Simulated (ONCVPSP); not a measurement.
titanium (Ti): ONCV pseudisation with PBEsol, scalar-relativistic reference atom.

* Element: Ti (Z = 22)
* Generator: ONCVPSP 4.0.1
* Type: optimised norm-conserving Vanderbilt (ONCV)
* Functional: PBEsol
* Relativity: scalar-relativistic
* Frozen core: [Ne] 3s2
* Valence charge: 10
* Reference configuration: 3p6 3d1 (charge +3)
* Partial waves: s scattering state at 0.18 Ha: rc 1.50 bohr, ncon 4, nbas 8, qcut 5 1/bohr, 2 projectors, debl 1.4 Ha; 3p: rc 1.00 bohr, ncon 4, nbas 7, qcut 7.8 1/bohr, 1 projector; 3d: rc 1.40 bohr, ncon 4, nbas 9, qcut 10.2 1/bohr, 2 projectors, debl 3.4 Ha
* Local potential: polynomial inside 0.85 bohr (lpopt 2, dvloc0 6 Ha)
* Core correction: Teter function fitted to the true core (icmod 2), fcfact 0.35

**Question.** Does this generation succeed?

**Answer.** No. ONCVPSP 4.0.1 stopped with "optimize: ERROR ps0norm > uunorm, code will stop": the continuity conditions at rc already need more norm inside rc than the all-electron wave has, so norm conservation cannot be met. It happened in the s channel.

Run time: the ONCVPSP run behind this lasted 0.38 s of wall time on one thread (processor not recorded).
